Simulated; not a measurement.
Species: Ge29H32(Cl)4 nanodot, groups spread as far apart as possible, charge 0, multiplicity 1, gas phase. Level: PBE-D3(BJ)/def2-SVP. The geometry has D2d symmetry (within 0.05 Å) and had no frequency check at the DFT level, so a distortion to lower symmetry isn't ruled out. 1 Ha = 27.2114 eV.

```
state (all at the geometry of the parent)  total energy (Ha)
-----------------------------------------  -----------------
parent, N electrons                             -62076.22325
N − 1 electrons                                 -62075.95431
N + 1 electrons                                 -62076.27730
```

The Kohn–Sham HOMO–LUMO gap of the parent is 3.33 eV, and the atom farthest from the centroid lies 6.1 Å from it.

Question: Work out the vertical ionisation energy, the vertical electron affinity and the fundamental gap. Read what the fundamental gap exceeds the Kohn–Sham gap by as a charging energy e²/C, and give C and the radius of a conducting sphere of that capacitance.

Answer: IE = E(N − 1) − E(N) = 0.26894 Ha = 7.32 eV. EA = E(N) − E(N + 1) = 0.05405 Ha = 1.47 eV. Both are measured against an electron at rest far away. Fundamental gap IE − EA = 5.85 eV. The basis has no diffuse functions, which puts the anion too high, so the affinity is too small and the gap too large. Charging energy U = 5.85 − 3.33 = 2.52 eV. C = e²/U = 0.1602 aF·eV / 2.52 eV = 0.064 aF. A sphere has C = 4πε₀R, so R = 14.40 eV·Å / U = 5.7 Å, against 6.1 Å to the farthest nucleus. The reading is a model: it holds as far as a semilocal functional adds the electron as a classical charge, and a dielectric around the species lowers U.
